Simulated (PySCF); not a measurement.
PySCF input for GeH7NOSi, SMILES N[SiH2][O][GeH3], PBE/def2-TZVP. Geometry optimised at PBE0-D3(BJ)/def2-SVP. This is a generated structure with no PubChem entry under its InChIKey; it may be hypothetical. Other conformers were not sampled.

```python
import numpy as np
from pyscf import gto, scf, dft, lo
from pyscf.data import radii
from pyscf.prop.polarizability import rks as pol

mol = gto.M(
    atom='''
    Si   -1.35411150   -0.22063226   -0.97949908
    N    -2.98954306   -0.44889684   -0.50976921
    O    -0.31403252   -0.02638652    0.30422755
    Ge    1.42912260    0.21876120    0.52618844
    H    -1.30171980    1.00749998   -1.82854045
    H    -0.93841358   -1.42947465   -1.75291008
    H    -3.26884021   -1.31936416   -0.07102813
    H    -3.51425486    0.32914762   -0.12566943
    H     1.84160981    1.53833695   -0.15482084
    H     2.18730812   -0.96790739   -0.10026916
    H     1.65900958    0.28362470    2.04275924
    ''',
    basis='def2-TZVP',
    charge=0,
    spin=0,
    max_memory=1600,
    verbose=4,
)
mf = dft.RKS(mol, xc='pbe').density_fit(auxbasis='def2-universal-jkfit')
mf.grids.level = 3
mf.conv_tol = 1e-10
mf.max_cycle = 100
mf.kernel()
mf.analyze()

# [left out here: the lines that compute and print the populations, bond orders and multipoles]
```

Program output:

```
PySCF version 2.14.0

[INPUT] verbose = 4
[INPUT] num. atoms = 11
[INPUT] num. electrons = 68
[INPUT] charge = 0
[INPUT] spin (= nelec alpha-beta = 2S) = 0
[INPUT] symmetry False subgroup None
[INPUT] Mole.unit = angstrom
[INPUT] Symbol           X                Y                Z      unit          X                Y                Z       unit  Magmom
[INPUT]  1 Si    -1.354111500000  -0.220632260000  -0.979499080000 AA   -2.558899877124  -0.416934545644  -1.850985000463 Bohr   0.0
[INPUT]  2 N     -2.989543060000  -0.448896840000  -0.509769210000 AA   -5.649417620994  -0.848292085783  -0.963324193636 Bohr   0.0
[INPUT]  3 O     -0.314032520000  -0.026386520000   0.304227550000 AA   -0.593435457007  -0.049863296180   0.574906749047 Bohr   0.0
[INPUT]  4 Ge     1.429122600000   0.218761200000   0.526188440000 AA    2.700650312426   0.413398754681   0.994352041512 Bohr   0.0
[INPUT]  5 H     -1.301719800000   1.007499980000  -1.828540450000 AA   -2.459893912924   1.903899032705  -3.455440658189 Bohr   0.0
[INPUT]  6 H     -0.938413580000  -1.429474650000  -1.752910080000 AA   -1.773344657773  -2.701315590508  -3.312519972189 Bohr   0.0
[INPUT]  7 H     -3.268840210000  -1.319364160000  -0.071028130000 AA   -6.177212741866  -2.493236920967  -0.134223712840 Bohr   0.0
[INPUT]  8 H     -3.514254860000   0.329147620000  -0.125669430000 AA   -6.640979217322   0.621998856352  -0.237480804930 Bohr   0.0
[INPUT]  9 H      1.841609810000   1.538336950000  -0.154820840000 AA    3.480138169212   2.907035522799  -0.292568985975 Bohr   0.0
[INPUT] 10 H      2.187308120000  -0.967907390000  -0.100269160000 AA    4.133413296837  -1.829079881043  -0.189481251140 Bohr   0.0
[INPUT] 11 H      1.659009580000   0.283624700000   2.042759240000 AA    3.135073744230   0.535973005162   3.860255502025 Bohr   0.0

nuclear repulsion = 349.577295066938
number of shells = 79
number of NR pGTOs = 311
number of NR cGTOs = 189
basis = def2-TZVP
ecp = {}


[settings echo left out]
[...]
MO #135 energy= 2.36178879827255   occ= 0
MO #136 energy= 2.37577707439426   occ= 0
MO #137 energy= 2.42142222129953   occ= 0
MO #138 energy= 2.46899018279394   occ= 0
MO #139 energy= 2.48330481780871   occ= 0
MO #140 energy= 2.53396529192464   occ= 0
MO #141 energy= 2.53878965174652   occ= 0
MO #142 energy= 2.59661725014495   occ= 0
MO #143 energy= 2.59938649988056   occ= 0
MO #144 energy= 2.63410295343814   occ= 0
MO #145 energy= 2.74998542328603   occ= 0
MO #146 energy= 2.75436707060121   occ= 0
MO #147 energy= 2.7664537696201    occ= 0
MO #148 energy= 2.81756871785582   occ= 0
MO #149 energy= 2.82618511261698   occ= 0
MO #150 energy= 2.86431370923669   occ= 0
MO #151 energy= 2.88542818152268   occ= 0
MO #152 energy= 3.07662733565937   occ= 0
MO #153 energy= 3.17683756680847   occ= 0
MO #154 energy= 3.33461775415505   occ= 0
MO #155 energy= 3.3758809418483    occ= 0
MO #156 energy= 4.02510086778918   occ= 0
MO #157 energy= 4.04454987901741   occ= 0
MO #158 energy= 4.18257191526077   occ= 0
MO #159 energy= 4.20778711992463   occ= 0
MO #160 energy= 4.21751192786763   occ= 0
MO #161 energy= 4.22126673360107   occ= 0
MO #162 energy= 4.32090737121359   occ= 0
MO #163 energy= 4.59179502816184   occ= 0
MO #164 energy= 4.5957042939251    occ= 0
MO #165 energy= 4.62018584998502   occ= 0
MO #166 energy= 4.73617075599016   occ= 0
MO #167 energy= 4.87915451108689   occ= 0
MO #168 energy= 4.93376257358489   occ= 0
MO #169 energy= 5.04813729854833   occ= 0
MO #170 energy= 5.05113614270542   occ= 0
MO #171 energy= 5.0998942743551    occ= 0
MO #172 energy= 5.1076031928744    occ= 0
MO #173 energy= 5.18981960548658   occ= 0
MO #174 energy= 5.19528503466561   occ= 0
MO #175 energy= 5.22471018086222   occ= 0
MO #176 energy= 5.28040707336192   occ= 0
MO #177 energy= 5.55247191605908   occ= 0
MO #178 energy= 5.75492202292164   occ= 0
MO #179 energy= 6.07895987787206   occ= 0
MO #180 energy= 6.29181994989274   occ= 0
MO #181 energy= 6.2986623810284    occ= 0
MO #182 energy= 6.33658685840981   occ= 0
MO #183 energy= 6.51534906648189   occ= 0
MO #184 energy= 6.5402080044159    occ= 0
MO #185 energy= 6.84704067590134   occ= 0
MO #186 energy= 6.96675746213231   occ= 0
MO #187 energy= 11.3083573998445   occ= 0
MO #188 energy= 31.3735603143457   occ= 0
MO #189 energy= 43.2968989704861   occ= 0
 ** Mulliken pop on meta-lowdin orthogonal AOs  **
 ** Mulliken pop  **
pop of  0 Si 1s           1.99998
pop of  0 Si 2s           1.99957
pop of  0 Si 3s           0.97697
pop of  0 Si 4s           0.00453
pop of  0 Si 5s           0.00039
pop of  0 Si 2px          1.99979
pop of  0 Si 2py          1.99980
pop of  0 Si 2pz          1.99979
pop of  0 Si 3px          0.55174
pop of  0 Si 3py          0.84275
pop of  0 Si 3pz          0.63417
pop of  0 Si 4px          0.00773
pop of  0 Si 4py          0.00936
pop of  0 Si 4pz          0.01067
pop of  0 Si 5px          0.00213
pop of  0 Si 5py          0.00065
pop of  0 Si 5pz          0.00142
pop of  0 Si 6px          0.00025
pop of  0 Si 6py          0.00009
pop of  0 Si 6pz          0.00015
pop of  0 Si 3dxy         0.00696
pop of  0 Si 3dyz         0.01510
pop of  0 Si 3dz^2        0.00947
pop of  0 Si 3dxz         0.01542
pop of  0 Si 3dx2-y2      0.00979
pop of  0 Si 4dxy         0.00121
pop of  0 Si 4dyz         0.00266
pop of  0 Si 4dz^2        0.00129
pop of  0 Si 4dxz         0.00191
pop of  0 Si 4dx2-y2      0.00319
pop of  0 Si 4f-3         0.00023
pop of  0 Si 4f-2         0.00018
pop of  0 Si 4f-1         0.00018
pop of  0 Si 4f+0         0.00030
pop of  0 Si 4f+1         0.00063
pop of  0 Si 4f+2         0.00134
pop of  0 Si 4f+3         0.00051
pop of  1 N 1s            1.99989
pop of  1 N 2s            1.33637
pop of  1 N 3s            0.00201
pop of  1 N 4s            0.00231
pop of  1 N 5s            0.00016
pop of  1 N 2px           1.43946
pop of  1 N 2py           1.24101
pop of  1 N 2pz           1.64846
pop of  1 N 3px           0.00743
pop of  1 N 3py           0.00173
pop of  1 N 3pz           0.01765
pop of  1 N 4px           0.00113
pop of  1 N 4py           0.00052
pop of  1 N 4pz           0.00085
pop of  1 N 3dxy          0.00018
pop of  1 N 3dyz          0.00169
pop of  1 N 3dz^2         0.00157
pop of  1 N 3dxz          0.00179
pop of  1 N 3dx2-y2       0.00140
pop of  1 N 4dxy          0.00031
pop of  1 N 4dyz          0.00008
pop of  1 N 4dz^2         0.00020
pop of  1 N 4dxz          0.00022
pop of  1 N 4dx2-y2       0.00012
pop of  1 N 4f-3          0.00010
pop of  1 N 4f-2          0.00027
pop of  1 N 4f-1          0.00011
pop of  1 N 4f+0          0.00042
pop of  1 N 4f+1          0.00033
pop of  1 N 4f+2          0.00041
pop of  1 N 4f+3          0.00050
pop of  2 O 1s            1.99993
pop of  2 O 2s            1.66312
pop of  2 O 3s            0.00298
pop of  2 O 4s            0.00095
pop of  2 O 5s            0.00016
pop of  2 O 2px           1.53549
pop of  2 O 2py           1.83234
pop of  2 O 2pz           1.73084
pop of  2 O 3px           0.00205
pop of  2 O 3py           0.00621
pop of  2 O 3pz           0.00403
pop of  2 O 4px           0.00127
pop of  2 O 4py           0.00033
pop of  2 O 4pz           0.00117
pop of  2 O 3dxy          0.00026
pop of  2 O 3dyz          0.00109
pop of  2 O 3dz^2         0.00221
pop of  2 O 3dxz          0.00223
pop of  2 O 3dx2-y2       0.00128
pop of  2 O 4dxy          0.00006
pop of  2 O 4dyz          0.00015
pop of  2 O 4dz^2         0.00035
pop of  2 O 4dxz          0.00030
pop of  2 O 4dx2-y2       0.00021
pop of  2 O 4f-3          0.00017
pop of  2 O 4f-2          0.00012
pop of  2 O 4f-1          0.00002
pop of  2 O 4f+0          0.00007
pop of  2 O 4f+1          0.00029
pop of  2 O 4f+2          0.00025
pop of  2 O 4f+3          0.00020
pop of  3 Ge 1s           1.99998
pop of  3 Ge 2s           1.99965
pop of  3 Ge 3s           1.99890
pop of  3 Ge 4s           1.13966
pop of  3 Ge 5s           0.00490
pop of  3 Ge 6s           0.00112
pop of  3 Ge 2px          1.99995
pop of  3 Ge 2py          1.99995
pop of  3 Ge 2pz          1.99995
pop of  3 Ge 3px          1.99977
pop of  3 Ge 3py          1.99982
pop of  3 Ge 3pz          1.99982
pop of  3 Ge 4px          0.50517
pop of  3 Ge 4py          0.86472
pop of  3 Ge 4pz          0.86823
pop of  3 Ge 5px          0.00931
pop of  3 Ge 5py          0.00961
pop of  3 Ge 5pz          0.00926
pop of  3 Ge 6px          0.00020
pop of  3 Ge 6py          0.00015
pop of  3 Ge 6pz          0.00017
pop of  3 Ge 3dxy         1.99904
pop of  3 Ge 3dyz         1.99882
pop of  3 Ge 3dz^2        1.99860
pop of  3 Ge 3dxz         1.99912
pop of  3 Ge 3dx2-y2      1.99867
pop of  3 Ge 4dxy         0.00613
pop of  3 Ge 4dyz         0.00210
pop of  3 Ge 4dz^2        0.00352
pop of  3 Ge 4dxz         0.00449
pop of  3 Ge 4dx2-y2      0.00306
pop of  3 Ge 5dxy         0.00225
pop of  3 Ge 5dyz         0.00080
pop of  3 Ge 5dz^2        0.00077
pop of  3 Ge 5dxz         0.00205
pop of  3 Ge 5dx2-y2      0.00084
pop of  3 Ge 6dxy         0.00033
pop of  3 Ge 6dyz         0.00019
pop of  3 Ge 6dz^2        0.00045
pop of  3 Ge 6dxz         0.00045
pop of  3 Ge 6dx2-y2      0.00032
pop of  3 Ge 4f-3         0.00044
pop of  3 Ge 4f-2         0.00004
pop of  3 Ge 4f-1         0.00005
pop of  3 Ge 4f+0         0.00089
pop of  3 Ge 4f+1         0.00033
pop of  3 Ge 4f+2         0.00028
pop of  3 Ge 4f+3         0.00076
pop of  4 H 1s            1.11800
pop of  4 H 2s            0.00306
pop of  4 H 3s            0.00125
pop of  4 H 2px           0.00024
pop of  4 H 2py           0.00294
pop of  4 H 2pz           0.00116
pop of  5 H 1s            1.11818
pop of  5 H 2s            0.00305
pop of  5 H 3s            0.00125
pop of  5 H 2px           0.00059
pop of  5 H 2py           0.00279
pop of  5 H 2pz           0.00097
pop of  6 H 1s            0.75041
pop of  6 H 2s            0.00509
pop of  6 H 3s            0.00400
pop of  6 H 2px           0.00059
pop of  6 H 2py           0.00046
pop of  6 H 2pz           0.00127
pop of  7 H 1s            0.75035
pop of  7 H 2s            0.00509
pop of  7 H 3s            0.00400
pop of  7 H 2px           0.00069
pop of  7 H 2py           0.00039
pop of  7 H 2pz           0.00125
pop of  8 H 1s            1.05599
pop of  8 H 2s            0.00396
pop of  8 H 3s            0.00080
pop of  8 H 2px           0.00022
pop of  8 H 2py           0.00177
pop of  8 H 2pz           0.00054
pop of  9 H 1s            1.05609
pop of  9 H 2s            0.00396
pop of  9 H 3s            0.00080
pop of  9 H 2px           0.00054
pop of  9 H 2py           0.00152
pop of  9 H 2pz           0.00047
pop of  10 H 1s           1.04329
pop of  10 H 2s           0.00383
pop of  10 H 3s           0.00053
pop of  10 H 2px          0.00011
pop of  10 H 2py          0.00005
pop of  10 H 2pz          0.00231
 [note: PySCF takes these on meta-Lowdin orbitals]
 ** Mulliken atomic charges  **
charge of    0Si =      0.88768
charge of    1N =     -0.70867
charge of    2O =     -0.79013
charge of    3Ge =      0.56493
charge of    4H =     -0.12665
charge of    5H =     -0.12683
charge of    6H =      0.23818
charge of    7H =      0.23824
charge of    8H =     -0.06327
charge of    9H =     -0.06337
charge of   10H =     -0.05011
Dipole moment(X, Y, Z, Debye): -0.06941,  0.00860,  0.96261
Mulliken charges [ 0.3838 -0.5713 -0.3819  0.2544 -0.0591 -0.0593  0.2279  0.228  -0.0093
 -0.0093 -0.0039] spin [0. 0. 0. 0. 0. 0. 0. 0. 0. 0. 0.]
lowdin charges [ 3.000e-04 -2.528e-01 -1.038e-01  3.153e-01 -4.500e-02 -4.500e-02
  1.567e-01  1.568e-01 -6.180e-02 -6.170e-02 -5.900e-02] spin [0. 0. 0. 0. 0. 0. 0. 0. 0. 0. 0.]
meta_lowdin charges [ 0.8877 -0.7087 -0.7901  0.5649 -0.1266 -0.1268  0.2382  0.2382 -0.0633
 -0.0634 -0.0501] spin [0. 0. 0. 0. 0. 0. 0. 0. 0. 0. 0.]
IAO charges [ 1.0416 -0.8342 -0.8326  0.6674 -0.1594 -0.1596  0.2711  0.2711 -0.0931
 -0.0931 -0.0792] spin [0. 0. 0. 0. 0. 0. 0. 0. 0. 0. 0.]
bond order Si1-N2: Mayer 1.255, Wiberg (Lowdin) 1.602
bond order Si1-O3: Mayer 1.155, Wiberg (Lowdin) 1.634
bond order Si1-Ge4: Mayer 0.056, Wiberg (Lowdin) 0.186
bond order O3-Ge4: Mayer 1.010, Wiberg (Lowdin) 1.423
bond order Si1-H5: Mayer 0.930, Wiberg (Lowdin) 0.926
bond order Si1-H6: Mayer 0.930, Wiberg (Lowdin) 0.926
bond order Si1-H7: Mayer 0.025, Wiberg (Lowdin) 0.103
bond order N2-H7: Mayer 0.917, Wiberg (Lowdin) 0.952
bond order Si1-H8: Mayer 0.025, Wiberg (Lowdin) 0.103
bond order N2-H8: Mayer 0.917, Wiberg (Lowdin) 0.952
bond order Ge4-H9: Mayer 0.914, Wiberg (Lowdin) 0.969
bond order Ge4-H10: Mayer 0.914, Wiberg (Lowdin) 0.969
bond order Ge4-H11: Mayer 0.922, Wiberg (Lowdin) 0.973
dipole / D [-0.0694  0.0086  0.9626] traceless quadrupole (Buckingham) / D A [[ 6.2411  0.8332 -4.4024]
 [ 0.8332 -0.4502 -0.8321]
 [-4.4024 -0.8321 -5.7908]]
ESP charges [ 0.7147 -1.0451 -0.4031  0.267  -0.1225 -0.1213  0.4063  0.4053 -0.0416
 -0.0417 -0.0179]
Isotropic polarizability 69.3728450337
Polarizability anisotropy 16.8355038779
 [note: both in bohr^3; this anisotropy uses only the diagonal elements in the input axes and leaves out xy = 2.72, xz = 5.20, yz = 0.76, so the true, rotation-invariant anisotropy is larger]
```

The run converged.

Cost: about 90 core-seconds (a rough figure).
